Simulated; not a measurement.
All-electron atom: the rutherfordium ion Rf12+ in [Rn] 5f3 6d1 7s2 (not the ground configuration).

Calculated with a radial shooting solver on a logarithmic mesh with Libxc functionals: scalar-relativistic Kohn-Sham, r2SCAN, spin-polarised, spherical densities, finite nucleus; open shells are filled with parallel spins first (spin-orbit coupling, left out, can overturn this in heavy ions); meta-GGA in the generalised Kohn-Sham scheme; Fermi nuclear charge, rms radius 5.95 fm (estimated from 0.836 A^(1/3) + 0.57 fm).

Energy parts (hartree):
| part | energy |
|---|---|
| total | -38410.4917 |
| kinetic | 48067.6277 |
| electron-nucleus | -98968.5622 |
| Hartree | 13069.9955 |
| exchange-correlation | -579.5526 |

Orbitals (lengths in bohr, moments of r in powers of bohr; r(max) is where P^2 peaks):
| orbital | occ. | eigenvalue (hartree) | r(max) | <r^2> | <1/r> | <r> |
|---|---|---|---|---|---|---|
| 1s up | 1 | -5809.580 | 0.006350 | 0.0001811 | 156.3 | 0.01124 |
| 1s down | 1 | -5809.580 | 0.006350 | 0.0001811 | 156.3 | 0.01124 |
| 2s up | 1 | -1151.578 | 0.03946 | 0.002660 | 36.95 | 0.04711 |
| 2s down | 1 | -1151.573 | 0.03946 | 0.002660 | 36.95 | 0.04711 |
| 2p up | 3 | -909.4711 | 0.03520 | 0.002578 | 28.36 | 0.04577 |
| 2p down | 3 | -909.4662 | 0.03520 | 0.002578 | 28.36 | 0.04577 |
| 3s up | 1 | -310.3510 | 0.1129 | 0.01712 | 13.41 | 0.1221 |
| 3s down | 1 | -310.3080 | 0.1129 | 0.01711 | 13.41 | 0.1221 |
| 3p up | 3 | -244.7586 | 0.1190 | 0.01948 | 11.06 | 0.1294 |
| 3p down | 3 | -244.7116 | 0.1190 | 0.01948 | 11.06 | 0.1294 |
| 3d up | 5 | -198.3326 | 0.09811 | 0.01646 | 10.07 | 0.1188 |
| 3d down | 5 | -198.2941 | 0.09810 | 0.01646 | 10.07 | 0.1187 |
| 4s up | 1 | -92.50136 | 0.2501 | 0.07694 | 5.882 | 0.2611 |
| 4s down | 1 | -92.48058 | 0.2501 | 0.07697 | 5.879 | 0.2612 |
| 4p up | 3 | -71.10948 | 0.2734 | 0.09340 | 4.979 | 0.2868 |
| 4p down | 3 | -71.09743 | 0.2735 | 0.09341 | 4.978 | 0.2869 |
| 4d up | 5 | -53.31787 | 0.2758 | 0.1008 | 4.479 | 0.2962 |
| 4d down | 5 | -53.30037 | 0.2759 | 0.1007 | 4.478 | 0.2961 |
| 4f up | 7 | -35.88016 | 0.2347 | 0.09329 | 4.135 | 0.2840 |
| 4f down | 7 | -35.84245 | 0.2348 | 0.09324 | 4.135 | 0.2840 |
| 5s up | 1 | -29.60314 | 0.5040 | 0.3031 | 2.762 | 0.5211 |
| 5s down | 1 | -29.47910 | 0.5031 | 0.3021 | 2.771 | 0.5202 |
| 5p up | 3 | -22.52648 | 0.5645 | 0.3863 | 2.352 | 0.5875 |
| 5p down | 3 | -22.37092 | 0.5637 | 0.3855 | 2.357 | 0.5868 |
| 5d up | 5 | -16.04728 | 0.6187 | 0.4852 | 2.040 | 0.6559 |
| 5d down | 5 | -15.88131 | 0.6182 | 0.4854 | 2.041 | 0.6558 |
| 5f up | 3 | -9.81671 | 0.6853 | 0.6622 | 1.692 | 0.7606 |
| 5f down | 0 | -9.65532 | 0.6854 | 0.6659 | 1.689 | 0.7624 |
| 6s up | 1 | -11.14831 | 0.9728 | 1.113 | 1.370 | 1.002 |
| 6s down | 1 | -11.03774 | 0.9739 | 1.117 | 1.365 | 1.004 |
| 6p up | 3 | -8.80771 | 1.115 | 1.474 | 1.159 | 1.153 |
| 6p down | 3 | -8.70931 | 1.116 | 1.482 | 1.156 | 1.156 |
| 6d up | 1 | -6.56209 | 1.297 | 2.030 | 0.9756 | 1.350 |
| 6d down | 0 | -6.47322 | 1.301 | 2.054 | 0.9709 | 1.358 |
| 6f up | 0 | -4.47007 | 1.615 | 3.144 | 0.7815 | 1.676 |
| 6f down | 0 | -4.39864 | 1.631 | 3.185 | 0.7760 | 1.687 |
| 7s up | 1 | -5.50063 | 1.783 | 3.488 | 0.7583 | 1.777 |
| 7s down | 1 | -5.45211 | 1.796 | 3.553 | 0.7477 | 1.794 |
| 7p up | 0 | -4.57047 | 2.034 | 4.460 | 0.6646 | 2.008 |
| 7p down | 0 | -4.53859 | 2.038 | 4.470 | 0.6617 | 2.011 |

The highest occupied level is 7s down at -148.36 eV. The configuration is held as typed, so some empty levels lie below it. The electron density at the nucleus is 1.951e+07 e/bohr^3 (large components only).

Cost: the run behind this took 0.18 s of wall time on one thread (processor not recorded).
